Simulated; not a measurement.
Excited configurations of the californium ion Cf54+: one electron is placed in a higher orbital outside [Kr] 4d7. The ground configuration is [Kr] 4d8. Calculated with a radial shooting solver on a logarithmic mesh with Libxc functionals: scalar-relativistic Kohn-Sham, PBEsol, spin-polarised, spherical densities, finite nucleus; open shells are filled with parallel spins first (spin-orbit coupling, left out, can overturn this in heavy ions); Fermi nuclear charge, rms radius 5.84 fm (estimated from 0.836 A^(1/3) + 0.57 fm). Excitation = E - E(ground); binding = E(ion) - E, where the ion is the core of charge +55; n* = 55/sqrt(2 binding) in atomic units. These energies are relativistic, and a one-electron ion of charge +55 with no core already has n* below n in this formula (scalar-relativistic equation, point nucleus: 5p 4.958, 5d 4.980, 6f 5.987, 7s 6.925, 7d 6.976). The quantum defect is therefore taken as that value minus n*, so that it holds no relativistic shift of the bare ion.

outer orbital  excitation (eV)  binding (eV)     n*  quantum defect  eigenvalue (eV)  <r> (bohr)
5p                      1174.5        2201.4  4.324           0.634          -2181.6      0.4978
6f                      2117.4        1258.5  5.719           0.268          -1246.9      0.7859
7s                      2281.4        1094.5  6.132           0.793          -1086.0       1.030
7d                      2411.0        964.86  6.531           0.445          -957.15       1.115

Estimate the row for 5d.

Answer. excitation (eV) 1364.5; binding (eV) 2011.4; n* 4.523; quantum defect 0.456; eigenvalue (eV) -1991.7; <r> (bohr) 0.5097. The Delta-SCF ionisation energy is 3375.9 eV (NIST Atomic Spectra Database: 3340 eV, theoretical). Self-interaction in the functional shifts the binding energies and quantum defects, so they are the method's values and not measured ones. Open shells are spherical and high-spin; term and fine-structure splittings are not resolved. Spin-orbit splitting is averaged out at the scalar-relativistic level.

Timing: 7 timed runs behind this needed 0.18 to 0.21 s of wall time each (median 0.19 s), on one thread (processor not recorded).
